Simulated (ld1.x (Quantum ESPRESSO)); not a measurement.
## LDA (PZ) RRKJ dataset for iridium, scalar-relativistic all-electron reference.

* Element: iridium (Ir)
* Generator: ld1.x (Quantum ESPRESSO) 7.5
* Type: norm-conserving RRKJ (Kleinman–Bylander form)
* Functional: LDA (PZ)
* Relativity: scalar-relativistic
* Frozen core: [Kr] 4d10 4f14
* Valence charge: 17
* Reference configuration: 5s2 5p6 5d7 6s2 6p0
* Partial waves: 5s (bound): rc 1.70 bohr; 5p (bound): rc 1.45 bohr; 5d (bound): rc 2.15 bohr
* Local potential: all-electron potential smoothed inside 1.20 bohr (lloc = -1)
* Core correction: Bessel-smoothed model core inside 1.00 bohr
* rho0: 0.02

Occupied shells without a wave of their own: 6s. They enter only through the test configuration that unscreens the potential, and ld1.x also counts them in the model core charge.

All-electron outer shells of the reference configuration (LDA (PZ), scalar-relativistic, ld1.x):

| shell | level (eV) | outermost node (bohr) | outermost maximum (bohr) |
| --- | --- | --- | --- |
| 4d | -290.88 | 0.21 | 0.42 |
| 5s | -98.30 | 0.50 | 0.89 |
| 4f | -62.55 | – | 0.39 |
| 5p | -54.92 | 0.54 | 1.01 |
| 5d | -7.36 | 0.59 | 1.31 |
| 6s | -6.59 | 1.17 | 2.38 |
| 6p | -1.35 | 1.39 | 3.43 |

Question: Does the generator finish with these settings?

Answer: No. ld1.x (Quantum ESPRESSO) 7.5 stopped with "run_pseudo: Errors in PS-KS equation": the pseudo-atom solver did not find the valence states with the expected number of nodes, which is the usual sign of a ghost state. Before that it printed "Warning: n=2, l=0 expected 1 nodes, found 2".

Run time: the calculation behind this lasted 1.3 s of wall time on one thread (processor not recorded).
